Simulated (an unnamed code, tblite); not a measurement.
Forces on trans-Cr(phosphinine)2(CO)4 (C14H10CrO4P2) at its PBE-D4/def2-SVP geometry. Charge 0, multiplicity 1.

The xTB rows come from tblite. Single mean-field runs in def2-TZVP are fitted with def2-universal-jkfit. The restricted singlet is unstable towards broken spin symmetry in Hartree–Fock (as tested in another run); at PBE-D4/def2-TZVP this wasn't settled. Another isomer (singlet) lies 0.07 eV lower at PBE0-D4/def2-TZVP; other spin states weren't run for this one.

GFN1-xTB (tblite), largest force 2.20 eV/Å:

```xyz
31
positions Å, forces eV/Å
C     0.791   -2.459   -2.523    0.106   -0.097    0.179
C     1.365   -3.664   -2.945    0.058   -0.068    0.045
C     2.081   -4.532   -2.103   -0.130    0.282    0.137
C     2.287   -4.264   -0.738   -0.005   -0.033   -0.105
C     1.808   -3.123   -0.083   -0.059    0.006   -0.214
C    -1.591    3.244    0.048    0.028   -0.018    0.228
C    -2.120    4.356    0.715   -0.001    0.025    0.103
C    -2.130    4.505    2.113    0.126   -0.280   -0.141
C    -1.600    3.535    2.981   -0.034    0.082   -0.046
C    -1.013    2.338    2.554   -0.063    0.121   -0.181
C     0.565   -0.529    1.700    0.501   -0.498    1.567
C    -0.511    0.560   -1.711   -0.494    0.505   -1.577
C    -1.629   -0.870    0.235   -1.276   -0.683    0.191
C     1.675    0.894   -0.242    1.281    0.677   -0.178
Cr    0.022    0.013   -0.005    0.019    0.009   -0.001
O     0.908   -0.866    2.763   -0.643    0.634   -2.003
O    -0.840    0.903   -2.776    0.623   -0.645    2.008
O    -2.645   -1.414    0.385    1.783    0.955   -0.264
O     2.693    1.435   -0.386   -1.788   -0.949    0.251
P     0.892   -1.881   -0.885    0.484   -1.072   -0.502
P    -0.867    1.897    0.877   -0.512    1.057    0.504
H     0.247   -1.832   -3.247    0.283   -0.398    0.232
H     1.248   -3.947   -4.005    0.068    0.121    0.525
H     2.497   -5.458   -2.528   -0.209    0.468    0.215
H     2.861   -4.995   -0.144   -0.278    0.342   -0.306
H     2.011   -2.986    0.991   -0.019   -0.198   -0.505
H    -1.620    3.203   -1.052   -0.058    0.156    0.515
H    -2.555    5.163    0.102    0.204   -0.382    0.315
H    -2.571    5.416    2.544    0.224   -0.462   -0.221
H    -1.646    3.727    4.067    0.012   -0.078   -0.538
H    -0.616    1.630    3.298   -0.231    0.425   -0.235
```

GFN2-xTB (tblite), largest force 1.53 eV/Å:

```
C 0.229 -0.474 -0.173
C 0.016 0.066 0.183
C -0.133 0.288 0.139
C -0.101 0.139 -0.102
C 0.197 -0.457 -0.248
C -0.209 0.456 0.261
C 0.089 -0.150 0.101
C 0.129 -0.286 -0.144
C 0.022 -0.045 -0.188
C -0.225 0.476 0.178
C 0.402 -0.405 1.269
C -0.403 0.408 -1.280
C -0.858 -0.459 0.129
C 0.857 0.453 -0.119
Cr 0.025 0.010 0.000
O -0.446 0.440 -1.390
O 0.434 -0.448 1.396
O 1.107 0.593 -0.164
O -1.111 -0.590 0.156
P 0.484 -1.067 -0.502
P -0.508 1.055 0.502
H 0.289 -0.345 0.376
H 0.085 0.143 0.637
H -0.256 0.573 0.264
H -0.338 0.414 -0.375
H -0.098 -0.087 -0.573
H 0.008 0.037 0.585
H 0.247 -0.463 0.387
H 0.274 -0.566 -0.271
H 0.013 -0.090 -0.653
H -0.219 0.382 -0.382
```

PBE-D4/def2-TZVP (unnamed code), largest force 0.63 eV/Å:

```
C 0.014 -0.001 0.023
C 0.011 0.004 0.019
C -0.027 0.051 0.031
C -0.009 0.011 -0.026
C -0.002 0.005 -0.018
C 0.012 0.004 0.025
C 0.015 -0.012 0.022
C 0.016 -0.054 -0.033
C 0.006 0.006 -0.020
C 0.003 0.013 -0.020
C 0.182 -0.181 0.567
C -0.181 0.185 -0.577
C -0.498 -0.267 0.079
C 0.499 0.260 -0.067
Cr 0.009 0.006 -0.004
O -0.146 0.140 -0.446
O 0.138 -0.145 0.450
O 0.418 0.225 -0.065
O -0.419 -0.220 0.056
P 0.156 -0.370 -0.170
P -0.188 0.350 0.177
H 0.158 -0.191 0.204
H 0.036 0.074 0.301
H -0.119 0.267 0.123
H -0.160 0.198 -0.170
H -0.055 -0.051 -0.314
H -0.001 0.021 0.321
H 0.116 -0.222 0.175
H 0.128 -0.264 -0.128
H 0.009 -0.051 -0.309
H -0.121 0.209 -0.206
```

Wall time with 31 atoms in the input: PBE-D4/def2-TZVP single point in the unnamed code, 4.5 s on one NVIDIA H100 GPU, with 2 threads of AMD EPYC 7R13. The hosts and some GPUs were shared with other jobs. The unnamed code was a development build.
